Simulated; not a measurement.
Program: an electronic-structure code. Geometries: PBE0-D4/def2-TZVP. ΔE: electronic, gas phase. CCSD(T)/CBS is the MP2 limit (def2-TZVPP, def2-QZVPP) plus CCSD(T) − MP2 in def2-TZVPP, frozen cores. This one scheme is used for every species. Functionals use def2-TZVPP. HSE06 is defined as in plane-wave codes. For Ga, Se outer-core shells are correlated without core-valence functions, which leaves a few kJ/mol of doubt a bond. Scalar relativity is left out up to krypton. One conformer a species, not always the lowest. Close contacts that the SMILES don't draw, and that count in the energies: Ga···S 2.53 Å in `S[PH][GaH2]`; Ga···O 2.10 Å in `[CH3][Al]([OH])[Se][GaH2]`.

`S[PH][GaH2]` + `[CH3][Al]([OH])[SeH]` → `[CH3][Al]([OH])[Se][GaH2]` + `PS`  (cleavage of the Ga–P bond)

`S[PH][GaH2]`:

```xyz
7

S    -0.065   -1.484   -0.378
P    -1.380   -0.067    0.670
Ga    0.624    0.923   -0.047
H     0.475   -2.003    0.738
H    -2.089    0.179   -0.536
H     1.756    0.903    1.028
H     0.679    1.547   -1.475
```

`[CH3][Al]([OH])[SeH]`:

Z-matrix (Å, degrees):
```
C
Al 1 1.936
H 1 1.094 2 110.6
H 1 1.093 2 111.7 3 119.3
H 1 1.092 2 111.0 3 -119.4
O 2 1.694 1 119.5 3 97.9
Se 2 2.330 1 120.0 3 -81.7
H 6 0.955 2 124.9 1 -179.1
H 7 1.469 2 92.7 1 178.7
```

`[CH3][Al]([OH])[Se][GaH2]`:

Z-matrix (Å, degrees):
```
Ga
Se 1 2.455
O 1 2.103 2 85.1
Al 1 2.928 2 48.5 3 0.0
H 1 1.567 2 114.6 3 102.6
H 1 1.567 2 114.5 3 -102.6
H 3 0.957 1 128.4 2 179.9
C 4 1.935 1 165.6 2 179.7
H 8 1.092 4 111.2 1 178.7
H 8 1.094 4 111.2 1 58.3
H 8 1.094 4 111.1 1 -61.2
```

`PS`:

Z-matrix (Å, degrees):
```
P
S 1 2.116
H 1 1.419 2 97.5
H 1 1.419 2 97.4 3 -94.1
H 2 1.342 1 94.4 3 -132.7
```

| level | ΔE (eV) |
| --- | --- |
| BLYP | -0.79 |
| r2SCAN | -0.91 |
| r2SCAN0 | -0.98 |
| HSE06 | -0.90 |
| RPA@PBE/def2-TZVPP | -0.93 |
| CCSD(T)/def2-SVP | -1.06 |
| CCSD(T)/def2-TZVPP | -0.97 |
| SCS-MP2/def2-QZVPP | -0.99 |

(1) What does CCSD(T)/CBS give? (Estimate.)

Largest T1 diagnostic among the species: 0.014.

## Answers

(1) The calculation gave: -0.93 eV. The listed levels differ from it by 0.14, 0.02, -0.05, 0.03, 0.00, -0.13, -0.04, -0.06 eV.

From r2SCAN to r2SCAN0 (25 % exact exchange), in def2-TZVPP and without D4, ΔE moves by −0.08 eV. At CCSD(T), def2-SVP lies −0.13 eV from the extrapolated value and def2-TZVPP −0.04 eV.

CCSD(T)/CBS has its own doubt, a few kJ/mol and more with outer-core shells, so smaller differences from it don't rank the levels.

Wall times of runs on species here (5 to 11 atoms): PBE0-D4/def2-TZVPP single point (4 runs), 1.1 to 7 s each on 2 to 4 threads, plus one NVIDIA H100 GPU for one of the runs; MP2/def2-QZVPP single point (3 runs), 7.5 to 20 s each on 2 to 4 threads, plus one NVIDIA H100 GPU for one of the runs; PBE0-D4/def2-TZVP relaxation (4 runs), 6 to 46 s each on 2 to 4 threads, plus one NVIDIA H100 GPU for one of the runs; PBE0-D4/def2-TZVP vibrational analysis (4 runs), 20 s to 3.2 min each on 2 to 4 threads, plus one NVIDIA H100 GPU for one of the runs. They ran on various AMD EPYC and Arm Neoverse processors (where recorded). Some hosts and some GPUs were shared, and the program was a development build.
